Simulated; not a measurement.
Atom: beryllium atom, Be, net charge 0, singlet state.

Wanted: ionisation energy to the doublet, in eV. Terms: open shells spin-unrestricted; non-relativistic; 6-31G* and kin with 6d, 5d where marked; each state is the SCF solution reached for its charge and spin; spin-orbit terms left out. The Hartree-Fock reference of Be atom is unstable towards a lower, spin-broken solution.

```json
[
 {"species": "charge 1, doublet", "coefficient": "+1", "E at HF/6-31G*, Eh": "-14.27552", "E at PBE0/def2-TZVPD, Eh": "-14.30585"},
 {"species": "charge 0, singlet", "coefficient": "-1", "E at HF/6-31G*, Eh": "-14.56694", "E at PBE0/def2-TZVPD, Eh": "-14.63549"}
]
```

Measured values: NIST ASD by pymatgen's periodic table; they hold spin-orbit and core effects.  Value to compare with, the measured value: 9.32 eV. 1 Eh = 27.2114 eV.

Problem. Work the quantity out at each level, and compare with the measured value.

Solution. 
- HF/6-31G*: the sum of coefficient times E is 0.29142 Eh, or 7.930 eV. Result: 7.93 eV. Its error against the measured value is -1.39 eV.
- PBE0/def2-TZVPD: the sum of coefficient times E is 0.32964 Eh, or 8.970 eV. Result: 8.97 eV. Its error against the measured value is -0.35 eV.

The program is a first-principles code.
